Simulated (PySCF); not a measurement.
## [WO3(CN)]−: one run

[WO3(CN)]− (singlet). PySCF 2.14.0, RKS B3LYP, W def2-SVP with ECP60, O def2-SVP, C def2-SVP, N def2-SVP; non-relativistic Hamiltonian with scalar-relativistic core potentials where named; density fitting; no spin-orbit coupling. Purpose: singlet excitations, Tamm-Dancoff B3LYP.

```python
mol = gto.M(atom='''
W      0.10940    -0.10940     0.10940
O      1.11055     0.93855     1.11055
O     -0.93855    -1.11055     1.11055
O      1.11055    -1.11055    -0.93855
C     -1.13642     1.13642    -1.13642
N     -1.81651     1.81651    -1.81651''',
    basis={'W': 'def2-SVP', 'O': 'def2-SVP', 'C': 'def2-SVP', 'N': 'def2-SVP'},
    ecp={'W': 'def2-SVP'},
    charge=-1, spin=0)
mf = dft.RKS(mol, xc='B3LYP')
mf.grids.atom_grid = (50, 194)
mf = mf.density_fit()  # fitting sets: W def2-universal-JKFIT, O def2-universal-JKFIT, C def2-universal-JKFIT, N def2-universal-JKFIT
mf.conv_tol = 1e-08; mf.max_cycle = 55
mf.kernel(dm0)  # dm0: converged density of the relaxed state
td = mf.TDA(); td.nstates = 8; td.kernel()
```

Run from Python with OMP_NUM_THREADS=2; the lines above give its settings. Where DIIS fails, smearing, a level shift and second-order steps follow.
It took 33 s on 2 threads of Intel(R) Xeon(R) Processor @ 2.70GHz (shared host), from an already converged density.

(1) Where do the frontier levels lie, over both spins?

(2) What are the Mulliken charges and spins?

(3) Which singlet excitations follow (Tamm-Dancoff, 8 states)?

The geometry was relaxed with PBE (W def2-SVP with ECP60, O def2-SVP, C def2-SVP, N def2-SVP).

## Answers

(1) HOMO -3.41 eV, LUMO 2.39 eV. 

(2) 
```json
{"atom": "W1", "charge (e)": "0.929", "spin (e)": "0.000"}
{"atom": "O2", "charge (e)": "-0.461", "spin (e)": "0.000"}
{"atom": "O3", "charge (e)": "-0.461", "spin (e)": "0.000"}
{"atom": "O4", "charge (e)": "-0.461", "spin (e)": "0.000"}
{"atom": "C5", "charge (e)": "-0.384", "spin (e)": "0.000"}
{"atom": "N6", "charge (e)": "-0.162", "spin (e)": "0.000"}
```

(3) 
| state | eV | oscillator strength |
| --- | --- | --- |
| 1 | 4.44 | 0.0001 |
| 2 | 4.44 | 0.0001 |
| 3 | 4.74 | 0.0000 |
| 4 | 4.78 | 0.0150 |
| 5 | 4.86 | 0.0070 |
| 6 | 4.86 | 0.0070 |
| 7 | 5.71 | 0.0062 |
| 8 | 5.71 | 0.0062 |
For an anion in a basis without diffuse functions, states above the detachment energy aren't bound: they are resonances at best, or continuum confined by the basis.
Functionals without range separation put charge-transfer states too low; the basis has no diffuse functions.
